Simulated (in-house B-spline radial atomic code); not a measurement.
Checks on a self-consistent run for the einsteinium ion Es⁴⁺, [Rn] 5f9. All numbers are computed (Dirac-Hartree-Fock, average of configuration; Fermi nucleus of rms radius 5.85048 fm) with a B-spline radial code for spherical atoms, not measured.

```csv
orbital,q,ε (Eh),<1/r>,<r²>,small-component weight
1s1/2,2,-5127.13566,140.529,0.000211475,0.15142
2s1/2,2,-994.22322,36.1681,0.00307357,0.036255
2p1/2,2,-960.41837,36.1459,0.00208318,0.036457
2p3/2,4,-756.29537,24.8113,0.00323713,0.029826
3s1/2,2,-261.44868,13.0427,0.0199308,0.01259
3p1/2,2,-245.99215,12.9494,0.0177836,0.012557
3p3/2,4,-197.62802,9.95099,0.0237863,0.01062
3d3/2,4,-173.72285,9.83341,0.0177286,0.010475
3d5/2,6,-164.42359,9.27698,0.0193044,0.01001
4s1/2,2,-72.47040,5.58305,0.091002,0.0046761
4p1/2,2,-65.29030,5.47408,0.0899925,0.0045782
4p3/2,4,-52.06871,4.47619,0.115001,0.0038806
4d3/2,4,-40.75786,4.29528,0.112385,0.0036497
4d5/2,6,-38.38361,4.09971,0.120105,0.0034774
4f5/2,6,-23.47417,3.8459,0.109523,0.0031112
4f7/2,8,-22.82740,3.77275,0.113111,0.0030399
5s1/2,2,-18.55933,2.49952,0.378553,0.001565
5p1/2,2,-15.53497,2.38901,0.404899,0.0014666
5p3/2,4,-12.16478,2.01912,0.514696,0.0012136
5d3/2,4,-7.63217,1.79936,0.626639,0.00099928
5d5/2,6,-7.11557,1.72227,0.67245,0.00093836
5f5/2,3.8571,-2.18940,1.2709,1.2527,0.00054473
5f7/2,5.1429,-2.11495,1.23932,1.31628,0.00052162
6s1/2,2,-4.20205,1.06331,1.78842,0.00039637
6p1/2,2,-3.17346,0.968977,2.12088,0.00033807
6p3/2,4,-2.53947,0.811925,2.8254,0.00025148
```

Electron-electron repulsion V_ee = 11839.4612 hartree.

**Question.** What total energy follows from the eigenvalues?

**Answer.** The eigenvalues count the repulsion twice, so E = Σqε - V_ee = -22110.457 - 11839.461 = -33949.918 hartree; the run printed -33949.918.

**Question.** Does the Dirac virial theorem hold?

**Answer.** For a point nucleus E = -2c²Σq·w, with w the small-component weight. Here Σq·w = 0.9026 and c = 137.0360, so the ratio E/(-2c²Σq·w) is 1.001489; the finite nucleus accounts for the departure from 1.

**Question.** What diamagnetic shielding (Lamb formula) and susceptibility (Langevin formula) do the radii give?

**Answer.** σ = (α²/3)Σq<1/r> = 900.743/(3·137.036²) = 15989 ppm, and χ = -0.79199×10⁻⁶·Σq<r²> = -35.5×10⁻⁶ cm³/mol with Σq<r²> = 44.824 bohr². Both are non-relativistic formulas without the paramagnetism of open shells; for so heavy an element the full relativistic shielding is larger by tens of per cent and can be twice as large.

The calculation behind this took 1.6 s of wall time on one thread (processor not recorded).
